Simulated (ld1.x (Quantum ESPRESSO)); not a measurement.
An all-electron radial function and its pseudo partner (Am (Z = 95))

Columns: radius, all-electron u(r) and pseudo u(r) of the 6d shell (level -1.49 eV) of americium in the configuration [Xe] 4f14 5d10 5f7 6s2 6p6 6d0 7s1.75 7p0.25; PBE, scalar-relativistic, TM scheme, ld1.x (Quantum ESPRESSO) 7.5.

| r (bohr) | all-electron | pseudo |
| --- | --- | --- |
| 0.258 | -0.1446 | -0.0026 |
| 0.516 | 0.1629 | -0.0201 |
| 0.774 | 0.1871 | -0.0628 |
| 1.032 | -0.0233 | -0.1334 |
| 1.290 | -0.2361 | -0.2263 |
| 1.548 | -0.3873 | -0.3285 |
| 1.806 | -0.4785 | -0.4245 |
| 2.064 | -0.5253 | -0.5008 |
| 2.322 | -0.5428 | -0.5497 |
| 2.580 | -0.5419 | -0.5702 |
| 2.838 | -0.5300 | -0.5666 |
| 3.096 | -0.5118 | -0.5464 |
| 3.354 | -0.4902 | -0.5170 |
| 3.612 | -0.4667 | -0.4842 |
| 3.870 | -0.4424 | -0.4518 |
| 4.128 | -0.4176 | -0.4217 |
| 4.386 | -0.3929 | -0.3941 |
| 4.644 | -0.3684 | -0.3686 |
| 4.902 | -0.3444 | -0.3444 |
| 5.160 | -0.3212 | -0.3212 |
| 5.418 | -0.2989 | -0.2989 |
| 5.676 | -0.2777 | -0.2777 |
| 5.934 | -0.2577 | -0.2577 |
| 6.192 | -0.2388 | -0.2388 |
| 6.450 | -0.2211 | -0.2211 |
| 6.708 | -0.2046 | -0.2046 |

(1) How many radial nodes do the two functions have?

(2) At about which radius was the pseudo-wave matched?

(3) Where does each function peak?

(4) Is the pseudo-wave norm-conserving?

## Answers

(1) The all-electron 6d function has n − l − 1 = 3 (the table is too coarse to show those close to the nucleus); the pseudo-wave has 0, since the states of the same l below it are removed with the core.

(2) 5.16 bohr. The columns agree to 0.0005 from 4.64 bohr on; several derivatives are matched, so the curves merge somewhat inside the radius.

(3) Outermost all-electron maximum near 2.32 bohr, pseudo maximum near 2.58 bohr (to the table’s step).

(4) Yes: the TM scheme keeps the norm inside the radius equal to the all-electron one, which fixes the energy derivative of the logarithmic derivative at the level.

Cost: the calculation behind this took 2.8 s on one thread (processor not recorded).
